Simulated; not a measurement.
**Nudged elastic band run: BClH$_{6}$O$_{2}$Si**

Input file:

```yaml
crystal:
  periodic: [false, false, false]
  atoms:
    - { symbol: B, position_ang: [0.131675, -1.061709, -0.216874] }
    - { symbol: Cl, position_ang: [-0.724605, -2.640481, -0.160767] }
    - { symbol: O, position_ang: [1.3889, -0.976169, -0.700805] }
    - { symbol: H, position_ang: [1.725579, -1.83307, -0.984313] }
    - { symbol: O, position_ang: [-0.482795, 0.061876, 0.222274] }
    - { symbol: H, position_ang: [-1.374595, -0.11282, 0.542729] }
    - { symbol: Si, position_ang: [-0.064536, 3.184075, 1.17339] }
    - { symbol: H, position_ang: [0.025993, 4.605335, 1.644382] }
    - { symbol: H, position_ang: [0.747835, 3.025923, -0.070837] }
    - { symbol: H, position_ang: [-1.502657, 2.870888, 0.893682] }
    - { symbol: H, position_ang: [0.449207, 2.284352, 2.25244] }
basis:
  gaussian: { orbitals: cc-pVDZ }
hamiltonian:
  xc: pbe0
neb:
  order_check: false
  images: 5
  f_tol: 0.05
  max_iterations: 60
  final_atoms:
    - { symbol: B, position_ang: [-0.4025253, 0.66124017, -0.24953385] }
    - { symbol: Cl, position_ang: [2.14466644, -0.69796306, 2.84084364] }
    - { symbol: O, position_ang: [0.27729473, -0.40419507, 0.30373832] }
    - { symbol: H, position_ang: [0.17567118, -1.24688437, -0.1619238] }
    - { symbol: O, position_ang: [-1.17139204, 0.54977037, -1.36630081] }
    - { symbol: H, position_ang: [-1.20679554, -0.33649071, -1.75213042] }
    - { symbol: Si, position_ang: [-0.24370847, 2.4875049, 0.63297871] }
    - { symbol: H, position_ang: [0.44647359, 2.39777681, 1.95991881] }
    - { symbol: H, position_ang: [0.54231377, 3.40942334, -0.25396366] }
    - { symbol: H, position_ang: [-1.6041047, 3.08837953, 0.83090839] }
    - { symbol: H, position_ang: [1.36210735, -0.50036191, 1.81076569] }
  initial_path:
    images:
      - { positions_ang: [[0.131675, -1.061709, -0.216874], [-0.724605, -2.640481, -0.160767], [1.3889, -0.976169, -0.700805], [1.725579, -1.83307, -0.984313], [-0.482795, 0.061876, 0.222274], [-1.374595, -0.11282, 0.542729], [-0.064536, 3.184075, 1.17339], [0.025993, 4.605335, 1.644382], [0.747835, 3.025923, -0.070837], [-1.502657, 2.870888, 0.893682], [0.449207, 2.284352, 2.25244]] }
      - { positions_ang: [[0.09438948, -0.71611579, -0.12644354], [-0.46552675, -1.72257477, 0.64610535], [1.33585078, -0.66180631, -0.69038091], [1.66906006, -1.54990338, -0.91289563], [-0.72554645, 0.00627412, -0.06139017], [-1.48026972, -0.39240203, 0.24195382], [-0.02094083, 2.83941538, 0.99173795], [0.23762285, 3.83411616, 1.747686], [0.78618649, 2.98184934, -0.16165514], [-1.43332493, 2.80673972, 0.81150329], [0.32250001, 1.98260756, 2.10907998]] }
      - { positions_ang: [[0.05710397, -0.37052258, -0.03601308], [-0.20644849, -0.80466854, 1.4529777], [1.28280155, -0.34744362, -0.67995682], [1.61254112, -1.26673676, -0.84147825], [-0.96829789, -0.04932776, -0.34505434], [-1.58594443, -0.67198405, -0.05882136], [0.02265434, 2.49475576, 0.8100859], [0.4492527, 3.06289731, 1.85099], [0.82453797, 2.93777567, -0.25247328], [-1.36399285, 2.74259145, 0.72932458], [0.19579301, 1.68086312, 1.96571996]] }
      - { positions_ang: [[0.01981845, -0.02492937, 0.05441738], [0.05262976, 0.11323769, 2.25985005], [1.22975233, -0.03308093, -0.66953274], [1.55602219, -0.98357013, -0.77006088], [-1.21104934, -0.10492964, -0.62871851], [-1.69161915, -0.95156608, -0.35959654], [0.06624951, 2.15009614, 0.62843384], [0.66088255, 2.29167847, 1.95429399], [0.86288946, 2.89370201, -0.34329141], [-1.29466078, 2.67844317, 0.64714586], [0.06908602, 1.37911867, 1.82235994]] }
      - { positions_ang: [[-0.1209628, 0.20379381, -0.0468997], [0.74997532, -0.15716256, 2.45351458], [0.91226646, -0.15678564, -0.34510905], [1.09590519, -1.07134154, -0.56734852], [-1.19783024, 0.11330369, -0.87457928], [-1.53001128, -0.74654096, -0.8237745], [-0.03706982, 2.26256573, 0.6299488], [0.58941289, 2.32704458, 1.95616893], [0.7560309, 3.06560912, -0.3135155], [-1.39780876, 2.81508863, 0.70840004], [0.50009313, 0.75262515, 1.81849519]] }
      - { positions_ang: [[-0.26174405, 0.43251699, -0.14821677], [1.44732088, -0.42756281, 2.64717911], [0.5947806, -0.28049036, -0.02068537], [0.63578818, -1.15911296, -0.36463616], [-1.18461114, 0.33153703, -1.12044005], [-1.36840341, -0.54151583, -1.28795246], [-0.14038914, 2.37503532, 0.63146375], [0.51794324, 2.3624107, 1.95804387], [0.64917233, 3.23751623, -0.28373958], [-1.50095673, 2.95173408, 0.76965421], [0.93110024, 0.12613162, 1.81463044]] }
      - { positions_ang: [[-0.4025253, 0.66124017, -0.24953385], [2.14466644, -0.69796306, 2.84084364], [0.27729473, -0.40419507, 0.30373832], [0.17567118, -1.24688437, -0.1619238], [-1.17139204, 0.54977037, -1.36630081], [-1.20679554, -0.33649071, -1.75213042], [-0.24370847, 2.4875049, 0.63297871], [0.44647359, 2.39777681, 1.95991881], [0.54231377, 3.40942334, -0.25396366], [-1.6041047, 3.08837953, 0.83090839], [1.36210735, -0.50036191, 1.81076569]] }
```

Command:

```bash
$ dft run input.yaml --threads 4 --pin off --max-ram 5120MiB --backend cpu --events-out ev --progress --plain --runs-dir out
```

Output, in part (warnings, iteration lines):

```
NEB end point (image 0): max|allowed force component| = 2.878e-2 eV/Å (the criterion of neb.relax_end_points is 1.000e-2)
NEB end point (image 6): max|allowed force component| = 1.353e-2 eV/Å (the criterion of neb.relax_end_points is 1.000e-2)
NEB iter   1: max|band force component| = 2.802e1 eV/Å  barrier→ = 10.8523 eV  barrier← = 9.8042 eV  Δτ_max = 0.1992 Å  (183 SCF iters)
NEB iter   2: max|band force component| = 1.062e1 eV/Å  barrier→ = 3.7582 eV  barrier← = 2.7101 eV  Δτ_max = 0.1988 Å  (172 SCF iters)
NEB iter   3: max|band force component| = 5.478e0 eV/Å  barrier→ = 3.0951 eV  barrier← = 2.0470 eV  Δτ_max = 0.2000 Å  (156 SCF iters)
NEB iter   4: max|band force component| = 3.684e0 eV/Å  barrier→ = 2.8447 eV  barrier← = 1.7966 eV  Δτ_max = 0.1983 Å  (159 SCF iters)
NEB iter   5: max|band force component| = 1.281e0 eV/Å  barrier→ = 2.8635 eV  barrier← = 1.8154 eV  Δτ_max = 0.1996 Å  (150 SCF iters)
NEB iter   6: max|band force component| = 1.727e0 eV/Å  barrier→ = 2.8658 eV  barrier← = 1.8177 eV  Δτ_max = 0.1015 Å  (150 SCF iters)
NEB iter   7: max|band force component| = 1.351e0 eV/Å  barrier→ = 2.5941 eV  barrier← = 1.5460 eV  Δτ_max = 0.1020 Å  (145 SCF iters)
NEB iter   8: max|band force component| = 5.437e-1 eV/Å  barrier→ = 2.3305 eV  barrier← = 1.2824 eV  Δτ_max = 0.2000 Å  (146 SCF iters)
NEB iter   9: max|band force component| = 6.834e-1 eV/Å  barrier→ = 1.9775 eV  barrier← = 0.9294 eV  Δτ_max = 0.0998 Å  (146 SCF iters)
NEB iter  10: max|band force component| = 7.639e-1 eV/Å  barrier→ = 1.8808 eV  barrier← = 0.8328 eV  CI = image 3  Δτ_max = 0.1003 Å  (149 SCF iters)
NEB iter  11: max|band force component| = 7.358e-1 eV/Å  barrier→ = 1.7365 eV  barrier← = 0.6884 eV  CI = image 3  Δτ_max = 0.1993 Å  (147 SCF iters)
NEB iter  12: max|band force component| = 5.257e-1 eV/Å  barrier→ = 1.5065 eV  barrier← = 0.4584 eV  CI = image 3  Δτ_max = 0.1976 Å  (142 SCF iters)
NEB iter  13: max|band force component| = 4.451e-1 eV/Å  barrier→ = 1.3759 eV  barrier← = 0.3278 eV  CI = image 3  Δτ_max = 0.2000 Å  (144 SCF iters)
NEB iter  14: max|band force component| = 9.450e-1 eV/Å  barrier→ = 1.3164 eV  barrier← = 0.2683 eV  CI = image 3  Δτ_max = 0.0996 Å  (143 SCF iters)
NEB iter  15: max|band force component| = 9.611e-1 eV/Å  barrier→ = 1.3144 eV  barrier← = 0.2663 eV  CI = image 3  Δτ_max = 0.1927 Å  (138 SCF iters)
NEB iter  16: max|band force component| = 9.876e-1 eV/Å  barrier→ = 1.3433 eV  barrier← = 0.2952 eV  CI = image 3  Δτ_max = 0.1973 Å  (146 SCF iters)
NEB iter  17: max|band force component| = 1.243e0 eV/Å  barrier→ = 1.3450 eV  barrier← = 0.2969 eV  CI = image 3  Δτ_max = 0.1994 Å  (145 SCF iters)
NEB iter  18: max|band force component| = 2.178e0 eV/Å  barrier→ = 1.4776 eV  barrier← = 0.4295 eV  CI = image 3  Δτ_max = 0.1989 Å  (145 SCF iters)
NEB iter  19: max|band force component| = 2.436e0 eV/Å  barrier→ = 1.5526 eV  barrier← = 0.5045 eV  CI = image 3  Δτ_max = 0.1975 Å  (144 SCF iters)
NEB iter  20: max|band force component| = 2.628e0 eV/Å  barrier→ = 1.5907 eV  barrier← = 0.5426 eV  CI = image 3  Δτ_max = 0.1953 Å  (154 SCF iters)
NEB iter  21: max|band force component| = 2.512e0 eV/Å  barrier→ = 1.7496 eV  barrier← = 0.7015 eV  CI = image 3  Δτ_max = 0.1971 Å  (144 SCF iters)
NEB iter  22: max|band force component| = 2.854e0 eV/Å  barrier→ = 1.8650 eV  barrier← = 0.8169 eV  CI = image 3  Δτ_max = 0.2000 Å  (143 SCF iters)
NEB iter  23: max|band force component| = 2.759e0 eV/Å  barrier→ = 1.6473 eV  barrier← = 0.5992 eV  CI = image 3  Δτ_max = 0.1970 Å  (146 SCF iters)
NEB iter  24: max|band force component| = 2.501e0 eV/Å  barrier→ = 1.7290 eV  barrier← = 0.6809 eV  CI = image 3  Δτ_max = 0.1983 Å  (146 SCF iters)
NEB iter  25: max|band force component| = 2.043e0 eV/Å  barrier→ = 1.5709 eV  barrier← = 0.5228 eV  CI = image 3  Δτ_max = 0.2000 Å  (146 SCF iters)
NEB iter  26: max|band force component| = 2.202e0 eV/Å  barrier→ = 1.5843 eV  barrier← = 0.5362 eV  CI = image 3  Δτ_max = 0.1963 Å  (145 SCF iters)
NEB iter  27: max|band force component| = 2.778e0 eV/Å  barrier→ = 1.8109 eV  barrier← = 0.7628 eV  CI = image 2  Δτ_max = 0.2000 Å  (146 SCF iters)
NEB iter  28: max|band force component| = 1.810e0 eV/Å  barrier→ = 1.5434 eV  barrier← = 0.4953 eV  CI = image 2  Δτ_max = 0.2000 Å  (140 SCF iters)
NEB iter  29: max|band force component| = 1.631e0 eV/Å  barrier→ = 1.3461 eV  barrier← = 0.2980 eV  CI = image 2  Δτ_max = 0.2000 Å  (145 SCF iters)
NEB iter  30: max|band force component| = 1.719e0 eV/Å  barrier→ = 1.4207 eV  barrier← = 0.3726 eV  CI = image 2  Δτ_max = 0.1992 Å  (145 SCF iters)
NEB iter  31: max|band force component| = 2.474e0 eV/Å  barrier→ = 1.4102 eV  barrier← = 0.3621 eV  CI = image 3  Δτ_max = 0.2000 Å  (146 SCF iters)
NEB iter  32: max|band force component| = 8.882e-1 eV/Å  barrier→ = 1.2842 eV  barrier← = 0.2361 eV  CI = image 3  Δτ_max = 0.2000 Å  (146 SCF iters)
NEB iter  33: max|band force component| = 5.089e-1 eV/Å  barrier→ = 1.2436 eV  barrier← = 0.1955 eV  CI = image 3  Δτ_max = 0.1974 Å  (139 SCF iters)
NEB iter  34: max|band force component| = 1.268e0 eV/Å  barrier→ = 1.2292 eV  barrier← = 0.1811 eV  CI = image 4  Δτ_max = 0.1036 Å  (154 SCF iters)
NEB iter  35: max|band force component| = 7.344e-1 eV/Å  barrier→ = 1.2698 eV  barrier← = 0.2217 eV  CI = image 3  Δτ_max = 0.1971 Å  (143 SCF iters)
NEB iter  36: max|band force component| = 1.414e0 eV/Å  barrier→ = 1.3165 eV  barrier← = 0.2684 eV  CI = image 3  Δτ_max = 0.2000 Å  (142 SCF iters)
NEB iter  37: max|band force component| = 2.607e0 eV/Å  barrier→ = 1.4282 eV  barrier← = 0.3801 eV  CI = image 2  Δτ_max = 0.2000 Å  (145 SCF iters)
NEB iter  38: max|band force component| = 9.845e-1 eV/Å  barrier→ = 1.3726 eV  barrier← = 0.3245 eV  CI = image 3  Δτ_max = 0.1993 Å  (145 SCF iters)
NEB iter  39: max|band force component| = 7.253e-1 eV/Å  barrier→ = 1.2403 eV  barrier← = 0.1922 eV  CI = image 3  Δτ_max = 0.1934 Å  (143 SCF iters)
NEB iter  40: max|band force component| = 1.624e0 eV/Å  barrier→ = 1.2733 eV  barrier← = 0.2252 eV  CI = image 2  Δτ_max = 0.2000 Å  (140 SCF iters)
NEB iter  41: max|band force component| = 7.406e-1 eV/Å  barrier→ = 1.4219 eV  barrier← = 0.3738 eV  CI = image 3  Δτ_max = 0.2000 Å  (143 SCF iters)
NEB iter  42: max|band force component| = 1.187e0 eV/Å  barrier→ = 1.3338 eV  barrier← = 0.2857 eV  CI = image 3  Δτ_max = 0.1969 Å  (152 SCF iters)
NEB iter  43: max|band force component| = 1.958e0 eV/Å  barrier→ = 1.5686 eV  barrier← = 0.5205 eV  CI = image 2  Δτ_max = 0.2000 Å  (144 SCF iters)
NEB iter  44: max|band force component| = 9.701e-1 eV/Å  barrier→ = 1.3537 eV  barrier← = 0.3056 eV  CI = image 3  Δτ_max = 0.1993 Å  (145 SCF iters)
NEB iter  45: max|band force component| = 1.433e0 eV/Å  barrier→ = 1.3814 eV  barrier← = 0.3333 eV  CI = image 2  Δτ_max = 0.2000 Å  (137 SCF iters)
NEB iter  46: max|band force component| = 5.356e-1 eV/Å  barrier→ = 1.3922 eV  barrier← = 0.3441 eV  CI = image 3  Δτ_max = 0.1983 Å  (143 SCF iters)
NEB iter  47: max|band force component| = 1.603e0 eV/Å  barrier→ = 1.3778 eV  barrier← = 0.3297 eV  CI = image 2  Δτ_max = 0.1003 Å  (131 SCF iters)
NEB iter  48: max|band force component| = 3.847e-1 eV/Å  barrier→ = 1.3438 eV  barrier← = 0.2957 eV  CI = image 3  Δτ_max = 0.2000 Å  (131 SCF iters)
NEB iter  49: max|band force component| = 1.570e0 eV/Å  barrier→ = 1.5846 eV  barrier← = 0.5365 eV  CI = image 2  Δτ_max = 0.1013 Å  (146 SCF iters)
NEB iter  50: max|band force component| = 1.501e0 eV/Å  barrier→ = 1.4641 eV  barrier← = 0.4160 eV  CI = image 2  Δτ_max = 0.2000 Å  (132 SCF iters)
NEB iter  51: max|band force component| = 1.165e0 eV/Å  barrier→ = 1.3136 eV  barrier← = 0.2655 eV  CI = image 2  Δτ_max = 0.2000 Å  (145 SCF iters)
NEB iter  52: max|band force component| = 1.554e0 eV/Å  barrier→ = 1.3486 eV  barrier← = 0.3005 eV  CI = image 2  Δτ_max = 0.2000 Å  (145 SCF iters)
NEB iter  53: max|band force component| = 1.920e0 eV/Å  barrier→ = 1.5171 eV  barrier← = 0.4690 eV  CI = image 2  Δτ_max = 0.2000 Å  (145 SCF iters)
NEB iter  54: max|band force component| = 2.204e0 eV/Å  barrier→ = 1.4266 eV  barrier← = 0.3785 eV  CI = image 3  Δτ_max = 0.2000 Å  (146 SCF iters)
NEB iter  55: max|band force component| = 5.949e-1 eV/Å  barrier→ = 1.3077 eV  barrier← = 0.2596 eV  CI = image 3  Δτ_max = 0.1991 Å  (144 SCF iters)
NEB iter  56: max|band force component| = 3.233e-1 eV/Å  barrier→ = 1.2682 eV  barrier← = 0.2201 eV  CI = image 3  Δτ_max = 0.1990 Å  (139 SCF iters)
NEB iter  57: max|band force component| = 4.933e-1 eV/Å  barrier→ = 1.2452 eV  barrier← = 0.1971 eV  CI = image 3  Δτ_max = 0.1000 Å  (145 SCF iters)
NEB iter  58: max|band force component| = 1.561e0 eV/Å  barrier→ = 1.2819 eV  barrier← = 0.2338 eV  CI = image 2  Δτ_max = 0.1003 Å  (148 SCF iters)
NEB iter  59: max|band force component| = 5.418e-1 eV/Å  barrier→ = 1.3402 eV  barrier← = 0.2921 eV  CI = image 3  Δτ_max = 0.1980 Å  (137 SCF iters)
NEB iter  60: max|band force component| = 1.638e0 eV/Å  barrier→ = 1.4016 eV  barrier← = 0.3535 eV  CI = image 2  Δτ_max = 0.2000 Å  (131 SCF iters)
Error: NEB band did not converge after 60 iterations: max|band force component| = 1.64e0 eV/Å (threshold 5.0e-2); raise `neb.max_iterations` in a new run, which can start from the last band evaluated (`neb.initial_path`, with `crystal.atoms` and `neb.final_atoms` set to its first and last images), …
```

The run ended unconverged. The band didn't meet its force threshold, so its energies are provisional: the largest band force was still 1.64 eV/Å, and over the last iterations the top moved between 1.28 and 1.40 eV. Neighbouring images lie up to 2.4 Å apart, so the band is torn or far too coarse. The orbitals stay closed-shell, which can raise the energy where a bond breaks towards radicals; this wasn't checked here.

Final band (atoms are numbered from 1 in the order of the input):

| image | path coordinate (Å) | energy (eV) | B1–Cl2 (Å) | Si7–H11 (Å) | B1–Si7 (Å) |
| --- | --- | --- | --- | --- | --- |
| 0 | 0.00 | 0.00 | 1.80 | 1.50 | 4.47 |
| 1 | 2.40 | 0.01 | 1.79 | 1.50 | 3.88 |
| 2 | 4.80 | 1.40 | 1.88 | 1.57 | 2.86 |
| 3 | 7.20 | 1.30 | 3.36 | 3.22 | 2.03 |
| 4 | 9.38 | 1.24 | 3.77 | 2.98 | 2.03 |
| 5 | 11.55 | 1.11 | 3.74 | 3.38 | 2.03 |
| 6 | 13.72 | 1.05 | 4.23 | 3.59 | 2.03 |

Time of the run: 7.6 min on 4 threads of Arm Neoverse V2 (shared host), peak memory 0.26 GiB.
